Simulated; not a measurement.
**The atomisation energy (no zero-point term) down a group: O to Te**

One atom is swapped for its congeners: CHF3O `OC(F)(F)F`; CHF3S (trifluoromethanethiol) `FC(F)(F)S`; SeH(CF3); TeH(CF3). All are singlets with charge 0.

Shapes, held fixed at every level: PBE0-D4/def2-TZVP. Programs: an electronic-structure code. Values in eV.

(1) How should the atomisation energy change along the series?

## Answers

(1) At CCSD(T)/def2-TZVPP the atomisation energy falls at every step, from 23.99 to 19.81 eV. Every level shows the same order. For atoms past krypton def2 sets carry core potentials with scalar relativity. Relativity is left out for Se unless named. Correlated rows may include outer-core shells of Se, Te, which these sets cover unevenly. Spin-orbit coupling, which grows down the group, is left out (summed over each molecule's free atoms 0.06, 0.08, 0.17, 0.31 eV).

```json
{"level": "HF/def2-SVP", "CHF3O": "16.55", "CHF3S": "14.49", "SeH(CF3)": "13.71", "TeH(CF3)": "12.73"}
{"level": "HF/def2-TZVPP", "CHF3O": "16.17", "CHF3S": "14.37", "SeH(CF3)": "13.51", "TeH(CF3)": "12.67"}
{"level": "B3LYP-D4/def2-TZVPP", "CHF3O": "24.45", "CHF3S": "22.00", "SeH(CF3)": "21.19", "TeH(CF3)": "20.35"}
{"level": "wB97M-V/def2-TZVPP", "CHF3O": "24.87", "CHF3S": "22.45", "SeH(CF3)": "21.45", "TeH(CF3)": "20.52"}
{"level": "MP2/def2-TZVPP", "CHF3O": "25.29", "CHF3S": "22.54", "SeH(CF3)": "21.73", "TeH(CF3)": "20.77"}
{"level": "CCSD(T)/def2-TZVPP", "CHF3O": "23.99", "CHF3S": "21.47", "SeH(CF3)": "20.70", "TeH(CF3)": "19.81"}
```

Wall-clock times with 6 atoms in the input: B3LYP-D4/def2-TZVPP single point (4 runs), 1.9 to 3.3 s each; CCSD(T)/def2-SVP single point (4 runs), 1.9 to 4 s each; wB97M-V/def2-TZVPP single point (4 runs), 3 to 7 s each; CCSD(T)/def2-TZVPP single point (4 runs), 26 to 71 s each. They ran on 2 to 4 threads of Arm Neoverse V2 (where recorded). The times give a sense of scale, and aren't a controlled comparison. Some hosts were shared with other jobs. The program was a development build.
